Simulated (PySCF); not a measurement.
**Telling isomers of C7H13FN2 apart by NMR**

- shielding tensors at PBE0/pcSseg-1 (GIAO)
- coordinates at the GFN2-xTB level
- run in PySCF 2.14.0 with density-fitted response routines
- no relativistic terms, equivalent nuclei averaged, gas phase, a single conformation

Chemical shifts δ = σref − σ; 1H, 13C vs TMS, all at this level. Splittings of carbon signals by F and P are missing where no couplings were computed. Where no couplings were computed, multiplicities follow the n + 1 count of equivalent neighbours, and m marks all less simple cases (inequivalent or close neighbours, rings, F or P nearby). Shifts are as computed. Against solution values, carbons near 30 ppm lie about +3 ppm off and those near 130 ppm about +5 ppm. Of 1211 compounds with measured shifts, 218 miss one by over three times the rms of a fit or turn the order of signals round; such compounds aren't used in these exercises.

(1) Tabulate the signals of `CN(C)C1=C(F)N(C)CC1`, `CC(C)C1=NN(C)C[C@H]1F` and their relative energies.

(2) What is the quickest way to tell CN(C)C1=C(F)N(C)CC1 from CC(C)C1=NN(C)C[C@H]1F?

Answers

(1) 
| SMILES | carbon types | δC | δH | E rel. (kcal/mol) |
| --- | --- | --- | --- | --- |
| CN(C)C1=C(F)N(C)CC1 | 2×C 2×CH2 3×CH3 | 153.7, 106.1, 52.1, 43.5, 39.6, 31.2 | 2.92 (m, 2H), 2.59 (s, 6H), 2.54 (m, 2H), 2.40 (s, 3H) | 8.1 |
| CC(C)C1=NN(C)C[C@H]1F | 1×C 2×CH 1×CH2 3×CH3 | 152.9, 98.9, 62.5, 42.9, 29.4, 23.8, 21.4 | 6.00 (m, 1H), 3.83 (m, 1H), 3.02 (s, 3H), 2.94 (m, 1H), 2.76 (m, 1H), 1.32 (d, 3H), 1.10 (d, 3H) | 0.0 |

Energies are electronic energies at PBE0/pcSseg-1 on these geometries, without zero-point or thermal terms, each for the one conformer computed, which needn't be the lowest.

(2) Count the carbon signals: 6 against 7. The first has an alkene carbon bearing nitrogen (C) at 106.1 ppm, the second an sp3 CH bonded to F at 98.9 ppm. Their most deshielded carbons lie at 153.7 and 152.9 ppm. In the proton spectra the most deshielded non-exchanging signals are 2.92 (m, 2H) and 6.00 (m, 1H).

Of two timed runs behind this (PBE0/pcSseg-1 NMR shielding; inputs of 23 atoms), the shorter took 39 s of wall time and the longer 54 s, on one thread of Arm Neoverse V2 (where recorded). Some hosts were shared with other jobs.
